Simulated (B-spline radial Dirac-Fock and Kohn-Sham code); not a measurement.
Ra¹²⁺: eigenvalues, ΔSCF and the reference

System: the Ra¹²⁺ ion in the configuration 1s2 2s2 2p6 3s2 3p6 3d10 4s2 4p6 4d10 4f14 5s2 5p6 5d8.

The density-functional columns are spherical, spin-unpolarised Dirac-Kohn-Sham results without Breit or QED terms: −ε is minus the orbital energy of the initial state and ΔSCF the difference of two total energies. The reference in the last column comes from Dirac-Fock (average of configuration) total-energy differences with a finite nucleus, the Breit interaction including its frequency dependence, and self-energy and vacuum-polarisation corrections. All numbers are from a B-spline atomic structure program, in eV; a selection of levels is shown. The Kohn-Sham columns are given as differences from the reference. For the 1s level of heavy atoms much of the gap between ΔSCF and the reference is the Breit and QED part, -629.9 eV here; for other levels the error of the functional can be larger.

```tsv
level	LDA −ε − DF	LDA ΔSCF − DF	Dirac-Fock
K	-100.0	+622.9	104115.5
L1	-187.3	-44.7	19443.1
L2	-121.3	+63.1	18688.8
L3	-153.6	-5.5	15649.1
M1	-114.1	-66.8	5031.5
M2	-91.4	-40.6	4692.4
M3	-92.1	-47.2	3993.8
N1	-68.4	-44.0	1414.7
N2	-58.5	-34.1	1263.7
N3	-57.5	-34.7	1084.1
N6	-22.9	-0.1	486.2
N7	-23.2	-0.6	478.2
O1	-24.9	-10.6	447.6
O2	-19.1	-5.1	388.0
O3	-19.4	-6.4	346.9
O4,5	-10.5	+1.3	253.7
```

Values without a named source are computed, but for edge energies of neutral atoms, which are taken from tables.
